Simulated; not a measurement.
Results of a calculation; reference values are marked as such.
Exchange energies: the exact (Fock) value of the Kohn-Sham orbitals and density-functional approximations, in hartree. Species: Li2+ 1s1; Zn+ [Ar] 3d10 4s1. Level of theory: non-relativistic Kohn-Sham, r2SCAN, spin-polarised, spherical densities, point nucleus; meta-GGA in the generalised Kohn-Sham scheme (a radial shooting solver on a logarithmic mesh with Libxc functionals). Every spin shell is full or empty, so the densities are truly spherical. Functionals are evaluated on that one density, not self-consistently.

functional	Li2+	Zn+
exact	-0.935491	-69.3789
LDA	-0.80268	-65.417
B88	-0.92789	-69.630
PBEsol	-0.87671	-67.705
OPTX	-0.93027	-70.065
WC	-0.89821	-68.842
SOGGA	-0.87462	-67.690
B86b	-0.92541	-69.643
APBE	-0.93092	-69.916
revTPSS	-0.93575	-69.052
SCAN	-0.93582	-69.687
MS2	-0.93592	-69.306
MVS	-0.93586	-69.525

Run times: of two timed runs behind this, the shorter needed 0.05 s of wall time and the longer 0.17 s, on one thread (processor not recorded).
